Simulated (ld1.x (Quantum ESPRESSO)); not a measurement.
**Building the PAW potential for rubidium (PBE, scalar-relativistic).**

The input file (ld1.x (Quantum ESPRESSO) 7.5):

```
&input
   title='Rb', zed=37., rel=1, dft='PBE', iswitch=3,
   config='[Kr] 4d0 5s0.75 5p0',
   nld=3, rlderiv=5.05, eminld=-3.0, emaxld=5.0, deld=0.02
 /
 &inputp
   pseudotype=3, lpaw=.true., tm=.true., lloc=-2, rcloc=2.20,
   nlcc=.true., new_core_ps=.true.,
   which_augfun='PSQ', rmatch_augfun=2.50,
   file_pseudopw='Rb.UPF', file_wfcaegen='ae.wfc', file_wfcncgen='nc.wfc', file_beta='beta', file_chi='chi', file_wfcusgen='us.wfc'
 /
6
5S  1  0   0.75   0.00  3.65  4.65  0.0
5S  1  0   0.00   1.80  3.65  4.65  0.0
4P  2  1   6.00   0.00  2.30  2.55  0.0
5P  3  1   0.00   0.00  2.30  2.55  0.0
4D  3  2   0.00   0.00  3.95  4.35  0.0
4D  3  2   0.00   4.50  3.95  4.35  0.0
 &test
   configts(1)='4p6 4d0 5s0.75 5p0'
 /
```

Command:

```bash
ld1.x < Rb.in > Rb.out
```

Resulting log (shortened: banner, matrices, multipoles, cross overlaps and the repeated all-electron block are left out):

```
[... start of the log left out ...]
     Estimated PAW energy = -221.498182 Ryd

     ------------------- End of pseudopotential generation -------------------

     Computing logarithmic derivative in   5.05487

       Warning: n=1, l=0 expected 0 nodes, found 1
       Setting wfc to zero for this iteration
       (This warning will only be printed once per wavefunction)

       Zero norm: self consistency problem; state:  3 (l=  0, j=0.0)
       Zero norm: self consistency problem; state:  3 (l=  0, j=0.0)

       Warning: n=2, l=1 expected 0 nodes, found 1
       Setting wfc to zero for this iteration
       (This warning will only be printed once per wavefunction)

       Zero norm: self consistency problem; state:  3 (l=  0, j=0.0)
       Zero norm: self consistency problem; state:  3 (l=  0, j=0.0)
       Zero norm: self consistency problem; state:  3 (l=  0, j=0.0)
       Zero norm: self consistency problem; state:  3 (l=  0, j=0.0)
       Zero norm: self consistency problem; state:  3 (l=  0, j=0.0)
       Zero norm: self consistency problem; state:  3 (l=  0, j=0.0)
       Zero norm: self consistency problem; state:  3 (l=  0, j=0.0)
       Zero norm: self consistency problem; state:  3 (l=  0, j=0.0)
       Zero norm: self consistency problem; state:  3 (l=  0, j=0.0)
       Zero norm: self consistency problem; state:  3 (l=  0, j=0.0)

 %%%%%%%%%%%%%%%%%%%%%%%%%%%%%%%%%%%%%%%%%%%%%%%%%%%%%%%%%%%%%%%%%%%%%%%%%%%%%%
     Error in routine run_pseudo (1):
     Errors in PS-KS equation
 %%%%%%%%%%%%%%%%%%%%%%%%%%%%%%%%%%%%%%%%%%%%%%%%%%%%%%%%%%%%%%%%%%%%%%%%%%%%%%

     stopping ...
```

The run stopped because the pseudo-atom solver did not find the valence states with the expected number of nodes, which is the usual sign of a ghost state.

The run took about 0.54 s on one core of a shared server CPU.
